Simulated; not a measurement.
The numbers below are computed, except where a source is named.
Problem. These are the eigenvalues of the occupied orbitals of an atom or ion with whole-number occupations (eV). Code: a radial shooting solver on a logarithmic mesh with Libxc functionals. Model: non-relativistic Kohn-Sham, exchange-only PBE, spin-polarised, spherical densities, point nucleus.

| orbital | eigenvalue |
|---|---|
| 1s down | -109771.6 |
| 1s up | -109771.6 |
| 2s up | -19223.71 |
| 2s down | -19223.62 |
| 2p up | -18627.39 |
| 2p down | -18627.34 |
| 3s up | -4929.643 |
| 3s down | -4928.403 |
| 3p up | -4635.155 |
| 3p down | -4634.018 |
| 3d up | -4084.887 |
| 3d down | -4084.056 |
| 4s up | -1287.791 |
| 4s down | -1287.319 |
| 4p up | -1149.811 |
| 4p down | -1149.304 |
| 4d up | -892.0012 |
| 4d down | -891.3861 |
| 4f up | -533.1890 |
| 4f down | -532.2133 |
| 5s up | -301.6168 |
| 5s down | -297.1922 |
| 5p up | -246.7695 |
| 5p down | -242.1391 |
| 5d up | -150.0953 |
| 5d down | -145.0827 |
| 6s up | -62.2955 |
| 6s down | -58.9995 |
| 6p up | -46.5141 |
| 6p down | -43.9069 |
| 5f up | -38.3556 |

Which element is it, and in what charge state? The configuration may be excited. Open shells, if any, are filled with parallel spins first.

Solution. Z = 96, curium, charge +3: Cm3+ in [Rn] 5f7. The list shows which subshells hold electrons but not how many an open one holds; the 1s level, -4034 hartree, gives Z - s = 89.8 by -(Z - s)^2/2, which with screening narrows Z to a few neighbours, and the depths of the outer levels then fix element, charge and occupations together.

Run time: the run behind this needed 0.34 s on one thread (processor not recorded).
